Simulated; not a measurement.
The numbers below are computed, except where a source is named.
All-electron atom: neutral copernicium in [Rn] 5f14 6d10 7s2 (a chosen configuration; the ground configuration is not known).

Code: a radial shooting solver on a logarithmic mesh with Libxc functionals. Model: scalar-relativistic Kohn-Sham, r2SCAN, spin-polarised, spherical densities, finite nucleus; meta-GGA in the generalised Kohn-Sham scheme; Fermi nuclear charge, rms radius 6.07 fm (estimated from 0.836 A^(1/3) + 0.57 fm); hard spherical wall at 5 bohr.

Energy parts (eV):
total: -1276625.58
kinetic: 1689485.36
electron-nucleus: -3402738.91
Hartree: 455191.16
exchange-correlation: -18563.19

Orbitals (lengths in bohr, moments of r in powers of bohr; <r^-3> diverges for s and p1/2):
[
 {"orbital": "1s", "occ.": "2", "eigenvalue (eV)": "-192336.1", "<r^2>": "0.0001406", "<r^-3>": "-", "<r>": "0.009808"},
 {"orbital": "2s", "occ.": "2", "eigenvalue (eV)": "-39192.77", "<r^2>": "0.002043", "<r^-3>": "-", "<r>": "0.04118"},
 {"orbital": "2p", "occ.": "6", "eigenvalue (eV)": "-29444.39", "<r^2>": "0.002131", "<r^-3>": "116200", "<r>": "0.04155"},
 {"orbital": "3s", "occ.": "2", "eigenvalue (eV)": "-10516.16", "<r^2>": "0.01330", "<r^-3>": "-", "<r>": "0.1075"},
 {"orbital": "3p", "occ.": "6", "eigenvalue (eV)": "-7910.252", "<r^2>": "0.01600", "<r^-3>": "30640", "<r>": "0.1172"},
 {"orbital": "3d", "occ.": "10", "eigenvalue (eV)": "-6323.194", "<r^2>": "0.01370", "<r^-3>": "2680", "<r>": "0.1083"},
 {"orbital": "4s", "occ.": "2", "eigenvalue (eV)": "-3005.923", "<r^2>": "0.05943", "<r^-3>": "-", "<r>": "0.2294"},
 {"orbital": "4p", "occ.": "6", "eigenvalue (eV)": "-2161.430", "<r^2>": "0.07524", "<r^-3>": "8909", "<r>": "0.2574"},
 {"orbital": "4d", "occ.": "10", "eigenvalue (eV)": "-1555.077", "<r^2>": "0.08131", "<r^-3>": "735.5", "<r>": "0.2661"},
 {"orbital": "4f", "occ.": "14", "eigenvalue (eV)": "-992.8954", "<r^2>": "0.07364", "<r^-3>": "172.1", "<r>": "0.2528"},
 {"orbital": "5s", "occ.": "2", "eigenvalue (eV)": "-774.5472", "<r^2>": "0.2310", "<r^-3>": "-", "<r>": "0.4546"},
 {"orbital": "5p", "occ.": "6", "eigenvalue (eV)": "-495.8770", "<r^2>": "0.3093", "<r^-3>": "2508", "<r>": "0.5252"},
 {"orbital": "5d", "occ.": "10", "eigenvalue (eV)": "-274.9290", "<r^2>": "0.3970", "<r^-3>": "184.0", "<r>": "0.5922"},
 {"orbital": "5f", "occ.": "14", "eigenvalue (eV)": "-72.1603", "<r^2>": "0.5856", "<r^-3>": "31.41", "<r>": "0.7094"},
 {"orbital": "6s", "occ.": "2", "eigenvalue (eV)": "-135.9934", "<r^2>": "0.9666", "<r^-3>": "-", "<r>": "0.9311"},
 {"orbital": "6p", "occ.": "6", "eigenvalue (eV)": "-61.1942", "<r^2>": "1.540", "<r^-3>": "493.2", "<r>": "1.172"},
 {"orbital": "6d", "occ.": "10", "eigenvalue (eV)": "-7.1592", "<r^2>": "3.419", "<r^-3>": "19.59", "<r>": "1.721"},
 {"orbital": "6f", "occ.": "0", "eigenvalue (eV)": "18.8616", "<r^2>": "9.771", "<r^-3>": "0.5915", "<r>": "3.026"},
 {"orbital": "7s", "occ.": "2", "eigenvalue (eV)": "-8.3234", "<r^2>": "5.925", "<r^-3>": "-", "<r>": "2.314"},
 {"orbital": "7p", "occ.": "0", "eigenvalue (eV)": "3.8891", "<r^2>": "8.788", "<r^-3>": "62.07", "<r>": "2.853"},
 {"orbital": "7d", "occ.": "0", "eigenvalue (eV)": "17.4629", "<r^2>": "10.61", "<r^-3>": "8.004", "<r>": "3.098"}
]

The highest occupied level is 6d at -7.159 eV. The pressure on the wall is 9.68 GPa. The density falls to 0.001 e/bohr^3 at r = 4.08 bohr. Summed over all electrons, <r^2> = 74.39 bohr^2, which gives a Langevin (diamagnetic) susceptibility term of -58.9 x 10^-6 cm^3/mol.

Timing: the run behind this needed 0.43 s of wall time on one thread (processor not recorded).
